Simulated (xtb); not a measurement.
Si$_{2}$ (SMILES [Si]=[Si]), triplet, at a GFN2-xTB geometry.

The xtb input:
```
$ xtb mol.xyz --gfn 0 --uhf 2 --json

# file mol.xyz
2

Si    -0.00000000    -0.00000000    -1.08705736
Si     0.00000000     0.00000000     1.08705736
```

### Question
What total energy does GFN0-xTB (xtb) give?

### Answer
-3.344206 Ha
